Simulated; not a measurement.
Reaction (ligand exchange at the Si–C bond): `FCCC[SiH3]` + `OBS` → `[SiH3]OBS` + `CCCF`

Program: an electronic-structure code. Geometries: PBE0-D4/def2-TZVP. ΔE: electronic, gas phase. CBS: MP2 limit from def2 TZ/QZ plus the TZ coupled-cluster correction, frozen cores. Functionals use def2-TZVPP. One conformer a species, not always the lowest.

| level | ΔE (kJ/mol) | difference from CCSD(T)/CBS |
| --- | --- | --- |
| r2SCAN-D4 | -89.9 | 2.9 |
| B2PLYP | -96.9 | -4.1 |
| PBE | -79.3 | 13.5 |
| r2SCAN | -90.1 | 2.7 |
| SCS-MP2/def2-TZVPP | -97.3 | -4.5 |
| CCSD/def2-TZVPP | -94.2 | -1.4 |
| CCSD(T)/def2-TZVPP | -91.6 | 1.2 |
| HF/def2-QZVPP | -114.3 | -21.5 |
| HF/CBS(def2) | -114.5 | -21.7 |
| CCSD/CBS(def2) | -95.4 | -2.6 |
| CCSD(T)/CBS | -92.8 | 0 |

Largest T1 diagnostic among the species: 0.013.

From PBE to PBE0 (25 % exact exchange), in def2-TZVPP and without D4, ΔE moves by −4.4 kJ/mol. In def2-TZVPP, CCSD(T) changes the Hartree–Fock value by +20.9 kJ/mol (the triples alone add +2.6 kJ/mol) and MP2 changes it by +19.5 kJ/mol.

CCSD(T)/CBS has its own doubt, a few kJ/mol and more with outer-core shells, so smaller differences from it don't rank the levels.

Wall-clock times of runs on species here (6 to 14 atoms): PBE0-D4/def2-TZVPP single point (4 runs), 0.85 to 3.9 s each; PBE0-D4/def2-TZVP vibrational analysis (3 runs), 20 s to 2.2 min each. They ran on 2 to 4 threads of Arm Neoverse V2 or Intel Xeon Platinum 8175M (where recorded). Some hosts were shared, and the program was a development build.
